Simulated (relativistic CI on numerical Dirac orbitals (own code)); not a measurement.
Radial Dirac CI calculation of Ac2+.

Command:

```sh
python run_levels.py task.json out
```

Input:

```
atom Ac  Z=89  charge=2  electrons=87
nucleus A=227  rms_radius_fm=5.1028
hamiltonian dirac-coulomb  breit=on  qed=on  c_scale=1
orbitals kli  potential=per-configuration
slater_scale 1
correlation none
mixing on
grid step=0.0125 r_max=107.9
scf mixing=0.4 start=green max_iterations=150 tolerance=2e-08 node_fill=0.05
configurations
  [Rn] 7s
  [Rn] 6d
end
```

Output:

```
SCF 1: [Rn] 7s
 iter      energy (Ha)   residual   last orbital (Ha)
    1    -25725.041462   2.81e+00     -0.81825
    2    -25759.587662   1.00e+00     -0.65211
    3    -25763.212964   3.12e-01     -0.61000
    4    -25763.495303   9.24e-02     -0.62184
    5    -25763.503094   4.25e-02     -0.61796
    6    -25763.501549   4.36e-03     -0.61245
    7    -25763.502330   6.18e-04     -0.61286
    8    -25763.502446   2.12e-04     -0.61291
    9    -25763.502424   1.23e-05     -0.61287
   10    -25763.502422   3.90e-06     -0.61287
   11    -25763.502422   9.47e-07     -0.61287
   12    -25763.502422   6.10e-08     -0.61287
   13    -25763.502422   2.13e-09     -0.61287
SCF 2: [Rn] 6d
 iter      energy (Ha)   residual   last orbital (Ha)
    1    -25724.582527   2.82e+00     -0.95718
    2    -25759.590107   1.00e+00     -0.63454
    3    -25763.192185   3.14e-01     -0.57715
    4    -25763.476848   9.19e-02     -0.60679
    5    -25763.485469   3.71e-02     -0.59962
    6    -25763.484231   4.83e-03     -0.59220
    7    -25763.485018   7.74e-04     -0.59321
    8    -25763.485140   1.21e-04     -0.59333
    9    -25763.485125   3.21e-05     -0.59330
   10    -25763.485129   1.66e-06     -0.59331
   11    -25763.485129   9.11e-08     -0.59331
   12    -25763.485129   4.36e-08     -0.59331
   13    -25763.485129   1.23e-09     -0.59331
orbital energies (Ha): 5p1/2 -8.0870  5p3/2 -6.5385  5d3/2 -3.5936  5d5/2 -3.3708  6s -2.0289  6p1/2 -1.4683  6p3/2 -1.2206  7s -0.6129
configuration averages (Ha): Dirac-Coulomb, Breit, QED
  7s                          -25763.502422   33.285175   23.297645
  6d                          -25763.485129   33.284613   23.296869
levels: no., configuration, term, J, E (cm-1), weight
   1 7s                     2S   1/2              0.0  1.00
   2 6d                     2D   3/2           2087.7  1.00
   3 6d                     2D   5/2           4444.2  1.00
lowest total energy -25706.919602 Ha
end: converged
```

Against the reference input this run has: nuclear radius 5.1028 fm. The reference run ends at -25705.121530 Ha with Breit and QED terms. With a changed speed of light or nuclear radius the levels are not those of the real ion, and the QED model is not rescaled.

With so few configurations and no correlation, terms lie too far apart (by 10 to 50 % or more near neutrality), their order can be wrong, and levels of other configurations are missing.
